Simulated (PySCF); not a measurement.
A side-by-side comparison of computed properties.

First species: TiCpCl3, C5H5Cl3Ti (singlet state).
Geometry (PBE0-D3(BJ)/def2-SVP, Å), atoms numbered from 1 in this order:
```xyz
14
C5H5Cl3Ti angstrom
Ti     0.0626   -0.0021   -1.2138
C     -1.2409   -0.0893    0.7142
C     -0.4953    1.1138    0.7712
C      0.8741    0.7746    0.8362
C      0.9763   -0.6415    0.8463
C     -0.3290   -1.1734    0.7794
H     -2.3204   -0.1688    0.5905
H     -0.9014    2.1207    0.7026
H      1.7097    1.4733    0.8206
H      1.9036   -1.2118    0.8415
H     -0.5885   -2.2282    0.7182
Cl     2.1203   -0.0042   -1.9950
Cl    -0.8927    1.7208   -2.1882
Cl    -0.8978   -1.7277   -2.1806
```

Second species: C₄H₁₀.
Z-matrix (Å and degrees, PBE0-D3(BJ)/def2-SVP geometry), rows numbered from 1:
```
C 
C   1  1.5248
C   2  1.5248  1  111.17
C   2  1.5247  1  111.20  3  -124.46
H   1  1.1013  2  111.49  3   -57.68
H   1  1.1032  2  110.77  3    62.05
H   1  1.1014  2  111.52  3  -178.23
H   2  1.1059  1  107.70  3   117.76
H   3  1.1014  2  111.50  1    57.23
H   3  1.1032  2  110.76  1   -62.49
H   3  1.1014  2  111.53  1   177.78
H   4  1.1014  2  111.50  1  -178.01
H   4  1.1014  2  111.52  1   -57.47
H   4  1.1032  2  110.77  1    62.26
```

Levels: wB97X-D/def2-SVPD for HOMO energy, LUMO energy, HOMO–LUMO gap and static isotropic polarisability; TDDFT wB97X-D/def2-SVPD for lowest singlet excitation. Geometries: PBE0-D3(BJ)/def2-SVP. Each species is one conformer at its optimised geometry, gas phase, non-relativistic unless stated; the electronic structure was computed with PySCF and density fitting.

| property | column X | column Y |
| --- | --- | --- |
| HOMO energy | -9.72 eV | -10.87 eV |
| LUMO energy | -1.32 eV | 2.42 eV |
| HOMO–LUMO gap | 8.40 eV | 13.29 eV |
| lowest singlet excitation | 3.43 eV | 9.01 eV |
| static isotropic polarisability | 127.9 au | 52.2 au |

**Question.** Which column belongs to which species?

**Answer.** Column X is the first species and column Y the second. The first has 14 atoms and 108 electrons, the second 14 and 34.

**Question.** How does each property change from the first species to the second?

**Answer.** HOMO energy -1.15 eV; LUMO energy +3.74 eV; HOMO–LUMO gap +4.89 eV; lowest singlet excitation +5.58 eV; static isotropic polarisability -75.7 au.

On the first: The polarisability is 18.95 Å³ as a volume (1 au = 0.148185 Å³), or 1.18 au for each of the 108 electrons. No computed singlet falls in the visible range (750 to 380 nm, 1.65 to 3.26 eV); S1 lies 0.17 eV above its blue end.

On the second: The principal polarisabilities are 48.2, 54.2 and 54.2 au; their mean is the isotropic value. No computed singlet falls in the visible range (750 to 380 nm, 1.65 to 3.26 eV); S1 lies 5.75 eV above its blue end.

Run times: of two timed runs behind this (TDDFT wB97X-D/def2-SVPD; inputs of 14 atoms), the shorter needed 49 s of wall time and the longer 3.6 min, on one thread of AMD EPYC (where recorded). Some hosts were shared, so the times are rough.
